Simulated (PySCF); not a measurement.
## Mayer bond orders and bond lengths

C6H8OSSi.
Numbering: `[SiH3:1][O:2]/[CH:3]=[CH:4]\[c:5]1[cH:6][cH:7][cH:8][s:9]1` (hydrogens: H10, H11, H12 on Si1; H13 on C3; H14 on C4; H15 on C6; H16 on C7; H17 on C8)

Structure used (GFN2-xTB), in Å, numbered top down from 1:
```xyz
17
C6H8OSSi angstrom
Si     3.1103    1.0781    1.0338
O      1.7459    0.3517    0.5170
C      1.5285   -0.7588   -0.2053
C      0.2946   -1.1874   -0.4982
C     -0.9162   -0.5369   -0.0922
C     -2.2011   -0.9295   -0.3688
C     -3.1726   -0.0687    0.1738
C     -2.6235    0.9699    0.8576
S     -0.9053    0.9196    0.8543
H      3.8678    0.1655    1.8940
H      3.9485    1.4465   -0.1100
H      2.5208    2.2059    1.7303
H      2.4032   -1.2992   -0.5454
H      0.1832   -2.0871   -1.0839
H     -2.4322   -1.8093   -0.9430
H     -4.2321   -0.2165    0.0597
H     -3.1270    1.7683    1.3659
```

Bond orders from the PBE0/pcSseg-1 density (PySCF). Geometry: GFN2-xTB, one conformer, isolated molecule.

Q: How far do the computed orders between heavy atoms stray from the drawn ones?

A: The largest departure is 0.357, at S9–C5 (drawn aromatic, 1.143), counting aromatic bonds as 1.5. The bonds drawn aromatic range from 1.14 to 1.56.

Q: Set the Mayer orders of the bonds beside their lengths.

A: 
```csv
bond,drawn as,length (Å),Mayer order
Si1–O2,single,1.630,0.890
O2–C3,single,1.342,0.983
C3–C4,double,1.339,1.792
C4–C5,single,1.433,1.117
C5–C6,aromatic,1.372,1.492
C6–C7,aromatic,1.407,1.292
C7–C8,aromatic,1.359,1.562
C8–S9,aromatic,1.719,1.152
S9–C5,aromatic,1.737,1.143
Si1–H10,single,1.465,0.921
Si1–H11,single,1.465,0.921
Si1–H12,single,1.451,0.950
C3–H13,single,1.083,0.943
C4–H14,single,1.079,0.956
C6–H15,single,1.076,0.987
C7–H16,single,1.076,0.972
C8–H17,single,1.072,0.960
```

By pair of heavy elements: C–C: lowest C4–C5 (1.117, 1.433 Å), highest C3–C4 (1.792, 1.339 Å). C–S: all 2 within 0.02 of one another (1.143 to 1.152).

Q: Sum the orders of all bonds at each heavy atom with more than one neighbour and set the sums beside the valence in the SMILES.

A: Si1 3.682 (drawn 4), O2 1.873 (drawn 2), C3 3.718 (drawn 4), C4 3.865 (drawn 4), C5 3.752 (drawn 4), C6 3.771 (drawn 4), C7 3.826 (drawn 4), C8 3.674 (drawn 4), S9 2.295 (drawn 2). Orders between atoms that aren't bonded are not in these sums.

The Mayer order sums products of elements of PS (density times overlap matrix) between the two atoms' basis functions, so it depends on the basis set.

These values come from a run that also computed NMR shieldings. The run took 85 s wall (with the writing of density and orbital grids) on an Arm Neoverse N1 with one thread (shared host), and the process peaked at 0.93 GiB of memory.
